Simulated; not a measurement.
Polarisabilities and homonuclear dispersion coefficients (atomic units). Code: a radial shooting solver on a logarithmic mesh with Libxc functionals. Model: scalar-relativistic Kohn-Sham, LDA (Slater exchange, VWN5 correlation), spin-unpolarised, spherical densities, finite nucleus; Fermi nuclear charge, rms radius of each element as measured or else 0.836 A^(1/3) + 0.57 fm. Response by self-consistent Sternheimer equations with the Hartree and adiabatic LDA kernel, the relativistic mass of each level held fixed and spin-orbit coupling left out. "Uncoupled" leaves out the induced potential. Quadrupole and octupole values are given only where no p, d or f shell is open.

| species | configuration | alpha1 (bohr^3) | alpha1, uncoupled | alpha2 (bohr^5) | alpha3 (bohr^7) | C6 | C8 | recommended alpha1 |
|---|---|---|---|---|---|---|---|---|
| Li | [He] 2s1 | 146.2 | 185.2 | 2098 | 64120 | 1186 | 108100 | 164.113 +/- 0.0005 |
| Be+ | [He] 2s1 | 20.06 | 26.35 | 65.65 | 599.5 | 52.21 | 1230 | - |
| B2+ | [He] 2s1 | 6.280 | 8.315 | 8.143 | 36.02 | 8.003 | 81.26 | - |
| C3+ | [He] 2s1 | 2.735 | 3.630 | 1.779 | 4.652 | 2.051 | 11.12 | - |
| N4+ | [He] 2s1 | 1.428 | 1.896 | 0.5338 | 0.9228 | 0.7011 | 2.294 | - |
| O5+ | [He] 2s1 | 0.8367 | 1.111 | 0.1967 | 0.2415 | 0.2888 | 0.6178 | - |
| F6+ | [He] 2s1 | 0.5310 | 0.7043 | 0.08374 | 0.07681 | 0.1355 | 0.2008 | - |
| Ne7+ | [He] 2s1 | 0.3573 | 0.4734 | 0.03969 | 0.02823 | 0.07004 | 0.07505 | - |

Recommended values: Schwerdtfeger and Nagle, table of static dipole polarisabilities (2023 update), measured or computed.

Beside tabulated values, note that spin-unpolarised runs miss the spin-polarisation part of the exchange energy of open shells.

Cost: 8 timed runs behind this needed 0.17 to 0.18 s of wall time each (median 0.17 s), on one thread (processor not recorded).
